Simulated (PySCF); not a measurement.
Identify the compound

Molecular formula: C$_{5}$H$_{7}$O$_{3}$PSi. Simulated spectra:

¹H NMR (600 MHz, computed): δ 7.71 (m, 1H), 4.34 (s, 3H), 3.80 (s, 3H).

¹³C{¹H} NMR (computed): δ 202.8, 174.4, 166.3, 147.4, 49.0.

Level of theory: geometry: PBE0-D3(BJ)/def2-SVP, GIAO HF/pcSseg-1 shieldings, in PySCF 2.14.0 with density-fitted response routines (a single conformation, non-relativistic Hamiltonian, fast rotation and ring inversion assumed for equivalent nuclei, isolated molecule).

Referencing at the same level of theory: ¹H (σ = 31.69 ppm), ¹³C (σ = 190.85 ppm) against TMS.

What is the structure?

Results:


- 5 carbon signals for 5 carbons: no two carbons are equivalent.
- Carbon types of the structure: 3 × C, 1 × CH, 1 × CH3, leaving 3 H on heteroatoms.
- δC 202.8, 174.4: substituted aromatic carbon next to the ring oxygen.
- δC 166.3: ester carbonyl carbon; it is a carbonyl in resonance with an O or N lone pair, the region of acids, esters and amides.
- δC 147.4: aromatic CH.
- δC 49.0: methyl carbon bonded to O; the inductive effect lowers its shielding.
- δH 7.71: hydrogen on an aromatic CH; aromatic region.
- δH 4.34: hydrogen on a silicon bonded to C.
- δH 3.80: hydrogen on a methyl carbon bonded to O; its carbon carries O, hence the downfield position.

Structure: SMILES COC(=O)c1oc([SiH3])cp1.

The data come from this structure; uniqueness wasn't tested.

Splittings by ³¹P in the carbon and heteronuclear signals aren't shown, as no couplings were computed. Shifts are as computed. Against solution values, carbons near 30 ppm lie about -0 ppm off and those near 130 ppm about +7 ppm. Of 1211 compounds with measured shifts, 218 miss one by over three times the rms of a fit or turn the order of signals round; such compounds aren't used in these exercises. Multiplicities follow the n + 1 count of equivalent neighbours, as no J values were calculated; m marks all less simple cases, F and P coupling included.

Time and hardware: the HF/pcSseg-1 NMR shielding run behind this (17 atoms in its input) needed 21 s of wall time on one thread of AMD EPYC 7R43, with a peak memory of 1.1 GiB. The host was shared with other jobs.
